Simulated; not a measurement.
Ca2+, 18 electrons, occupied as [Ne] 3s2 3p4 3d2 (not the ground configuration). Method: non-relativistic Kohn-Sham, PBE, spin-polarised, spherical densities, point nucleus; open shells are filled with parallel spins first; computed with a radial shooting solver on a logarithmic mesh with Libxc functionals.

Normalised radial functions P(r) = r R(r), r in bohr:

| r | 2p down | 3d up | 3d down |
|---|---|---|---|
| 0.007665 | 0.0136 | 0.0000 | 0.0000 |
| 0.008642 | 0.0171 | 0.0000 | 0.0000 |
| 0.009822 | 0.0219 | 0.0000 | 0.0000 |
| 0.01107 | 0.0275 | 0.0001 | 0.0000 |
| 0.01259 | 0.0350 | 0.0001 | 0.0001 |
| 0.01431 | 0.0444 | 0.0001 | 0.0001 |
| 0.01613 | 0.0555 | 0.0002 | 0.0001 |
| 0.01833 | 0.0701 | 0.0002 | 0.0002 |
| 0.02067 | 0.0871 | 0.0003 | 0.0003 |
| 0.02349 | 0.1095 | 0.0004 | 0.0004 |
| 0.02649 | 0.1351 | 0.0006 | 0.0006 |
| 0.0301 | 0.1686 | 0.0009 | 0.0009 |
| 0.03394 | 0.2065 | 0.0013 | 0.0012 |
| 0.03858 | 0.2551 | 0.0018 | 0.0017 |
| 0.04349 | 0.3094 | 0.0025 | 0.0024 |
| 0.04943 | 0.3777 | 0.0035 | 0.0034 |
| 0.05574 | 0.4525 | 0.0049 | 0.0047 |
| 0.06335 | 0.5442 | 0.0069 | 0.0066 |
| 0.072 | 0.6487 | 0.0096 | 0.0092 |
| 0.08118 | 0.7579 | 0.0130 | 0.0125 |
| 0.09226 | 0.8848 | 0.0179 | 0.0172 |
| 0.104 | 1.0116 | 0.0240 | 0.0231 |
| 0.1182 | 1.1512 | 0.0326 | 0.0314 |
| 0.1333 | 1.2816 | 0.0431 | 0.0415 |
| 0.1515 | 1.4136 | 0.0576 | 0.0553 |
| 0.1708 | 1.5234 | 0.0747 | 0.0718 |
| 0.1942 | 1.6169 | 0.0977 | 0.0939 |
| 0.2189 | 1.6740 | 0.1242 | 0.1194 |
| 0.2488 | 1.6945 | 0.1585 | 0.1523 |
| 0.2828 | 1.6672 | 0.1996 | 0.1917 |
| 0.3188 | 1.5959 | 0.2445 | 0.2347 |
| 0.3624 | 1.4728 | 0.2990 | 0.2868 |
| 0.4086 | 1.3192 | 0.3559 | 0.3411 |
| 0.4643 | 1.1257 | 0.4215 | 0.4033 |
| 0.5236 | 0.9295 | 0.4860 | 0.4642 |
| 0.595 | 0.7205 | 0.5556 | 0.5294 |
| 0.6709 | 0.5384 | 0.6192 | 0.5881 |
| 0.7625 | 0.3711 | 0.6814 | 0.6449 |
| 0.8597 | 0.2456 | 0.7296 | 0.6896 |
| 0.9771 | 0.1465 | 0.7653 | 0.7239 |
| 1.102 | 0.0833 | 0.7808 | 0.7405 |
| 1.252 | 0.0414 | 0.7757 | 0.7399 |
| 1.423 | 0.0184 | 0.7477 | 0.7200 |
| 1.605 | 0.0077 | 0.7019 | 0.6853 |
| 1.824 | 0.0027 | 0.6349 | 0.6334 |
| 2.056 | 0.0009 | 0.5592 | 0.5734 |
| 2.337 | 0.0002 | 0.4702 | 0.4996 |
| 2.635 | 0.0000 | 0.3846 | 0.4241 |
| 2.995 | 0.0000 | 0.2964 | 0.3407 |
| 3.377 | 0.0000 | 0.2210 | 0.2645 |
| 3.838 | 0.0000 | 0.1521 | 0.1907 |
| 4.327 | 0.0000 | 0.1001 | 0.1322 |
| 4.918 | 0.0000 | 0.0589 | 0.0833 |
| 5.545 | 0.0000 | 0.0328 | 0.0501 |
| 6.302 | 0.0000 | 0.0157 | 0.0266 |

2p down: eigenvalue -355.18 eV, 0 radial nodes, <r> = 0.328 bohr, 90 % of the charge inside 0.540 bohr. 3d up: eigenvalue -19.896 eV, 0 radial nodes, <r> = 1.57 bohr, 90 % of the charge inside 2.61 bohr. 3d down (empty): eigenvalue -16.038 eV, 0 radial nodes, <r> = 1.69 bohr, 90 % of the charge inside 2.86 bohr.

Run time: the calculation behind this took 0.16 s of wall time on one thread (processor not recorded).
